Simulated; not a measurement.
Energy profile

The step: CH₃AlBrF ([CH3][Al]([F])[Br]) + H₂ → CH₄AlF ([CH3][AlH][F]) + HBr (still joined by a long Al–Br bond); bonds formed: Al1–H6, Br2–H5; bonds broken: H5–H6; bonds weakened to dative contacts: Al1–Br2 (atoms numbered as in the saddle structure below).

Al1  (-0.647, -0.030, -0.352)
Br2  (0.381, 2.512, -0.586)
C3  (0.479, -0.920, 0.944)
F4  (-2.251, 0.257, -0.072)
H5  (0.187, 1.453, -1.630)
H6  (-0.258, 0.042, -1.930)
H7  (1.535, -0.845, 0.675)
H8  (0.348, -0.486, 1.939)
H9  (0.226, -1.983, 1.013)
(Å)

Electronic energies by CCSD(T) at an estimated basis limit (MP2 extrapolated from triple and quadruple zeta, plus CCSD(T) − MP2 in triple zeta), on PBE0-D4/def2-TZVP structures; CH5AlBrF, closed shell; no counterpoise correction. Basis: def2-TZVPP and def2-QZVPP; cores frozen in the correlated methods. Filled d shells of the heavier atoms are correlated. The def2 sets are not built for correlating such inner shells, so the correlated values are less sure here. Extrapolation: Hartree–Fock as exp(−7.88 √X), correlation as X^−2.97.

Give the profile in eV, counted from the separated reactants. (Judge from chemistry; the value comes from the calculation.)

Computed:
```csv
point,eV
"separated: CH3AlBrF (linked as [CH3][Al]([F])[Br]; Al1, Br2, C3, F4, H7, H8, H9; singlet) + H2 (H5, H6; singlet)",0.000
start structure,-0.093
saddle,1.491
end structure,1.244
"separated: CH4AlF (linked as [CH3][AlH][F]; Al1, C3, F4, H6, H7, H8, H9; singlet) + HBr (Br2, H5; singlet)",1.565
```

T1 diagnostic: at most 0.012.

For scale, one of the runs: CCSD(T)/def2-TZVPP, 222 basis functions, launched by `dft run in.yaml --threads 4 --pin off --events-out ev --progress --plain --max-ram 9574MiB`. Time: 41 s of wall clock on 4 CPU threads of an AMD EPYC 9R45; the host was shared. Peak host memory: 3.5 GiB.
